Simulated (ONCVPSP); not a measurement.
**Building the ONCV potential for Pu (Z = 94) (LDA (Perdew-Zunger), scalar-relativistic).**

plutonium, optimised norm-conserving Vanderbilt (ONCV), made with ONCVPSP 4.0.1 (LDA (Perdew-Zunger), scalar-relativistic). Core [Xe] 4f14 5d10 6s2, reference 5f6 6p6 7s1 (charge +1). Waves: 7s: rc 3.40 bohr, ncon 5, nbas 8, qcut 1.8 1/bohr, 2 projectors, debl 3.5 Ha; 6p: rc 2.75 bohr, ncon 4, nbas 7, qcut 4.9 1/bohr, 1 projector; d scattering state at 0.02 Ha: rc 3.60 bohr, ncon 4, nbas 7, qcut 2.7 1/bohr, 2 projectors, debl 2 Ha; 5f: rc 1.55 bohr, ncon 5, nbas 10, qcut 10.9 1/bohr, 2 projectors, debl 3.1 Ha. Local part: polynomial inside 1.15 bohr (lpopt 5, dvloc0 0 Ha). Core correction: Teter function, fcfact 3.5, rcfact 1.

In the d channel the program set the typed energies aside and used -0.260, 1.740 Ha.

All-electron outer shells of the reference configuration (LDA (Perdew-Zunger), scalar-relativistic, ld1.x):

```
shell  level (eV)  outermost node (bohr)  outermost maximum (bohr)
   6p      -28.82                   0.85                      1.56
   7s       -9.23                   1.68                      3.30
   5f       -8.34                   0.42                      0.99
```

Calculated quality:

- Cutoffs needed: 48 Ha and 54 Ha (the cutoffs (Ha) at which the residual kinetic energy of the hardest occupied pseudo-wave falls to 1 and 0.1 mHa per electron)
- Ghost test: ghosts flagged at negative energy: s at -283.4 eV, p at -96.4 eV, d at -19.6 eV, s at -4.1 eV; no localised positive-energy state flagged; a true bound ghost makes a file unfit for plane-wave use
- Configuration tests: 4 of 4 tests not solved or not reliable
- rms error of d²Exc/dni dnj: 6.74 mHa without and 5.00 mHa with the model core

Generation and tests took about 4.6 s on one core of a shared server CPU.
